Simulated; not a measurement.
One composition, many first guesses: CH7Si2, drawn as [SiH2]C[SiH3]. Multiplicity 2 throughout.

Atoms are numbered as in this geometry, which each start damages in one way:

```xyz
10

Si     1.7206     0.4377     0.1903
C      0.2158    -0.6319    -0.2464
Si    -1.4435     0.1009     0.3141
H      2.9853    -0.1866    -0.1951
H      1.6112     1.8045    -0.3035
H      0.1929    -0.7837    -1.3282
H      0.3390    -1.6221     0.1953
H     -2.5453    -0.7953    -0.0586
H     -1.6496     1.3966    -0.3362
H     -1.4264     0.2798     1.7683
```
Charge 0, spin multiplicity 2.

The numbers are results of PBE0/def2-TZVP, unrestricted, not measurements.

```json
[
 {"": "A", "start": "bond C2-H7 stretched by 0.9 A", "first stationary point": "minimum", "final structure": "same bonds", "point group": "C1", "ΔE (kcal/mol)": "0.0"},
 {"": "B", "start": "bond C2-Si3 stretched by 0.9 A", "first stationary point": "minimum", "final structure": "same bonds", "point group": "C1", "ΔE (kcal/mol)": "0.0"},
 {"": "C", "start": "all coordinates scaled by 0.88", "first stationary point": "minimum", "final structure": "same bonds", "point group": "C1", "ΔE (kcal/mol)": "0.0"},
 {"": "D", "start": "positions of Si1 and C2 exchanged", "first stationary point": "minimum", "final structure": "[CH2][SiH2][SiH3]", "point group": "Cs", "ΔE (kcal/mol)": "9.8"}
]
```

ΔE is the electronic energy of the final structure above the lowest one found. Bonds are judged by distance (1.2 times the sum of covalent radii, 1.32 for bridging hydrogen, 1.5 where pieces are held stiffly; atoms across a flat four-ring of two O, N, S or halogen bridges, and doubly bridged s-block atoms, are not joined). An optimiser finds the nearest stationary point, so a lower structure may exist.
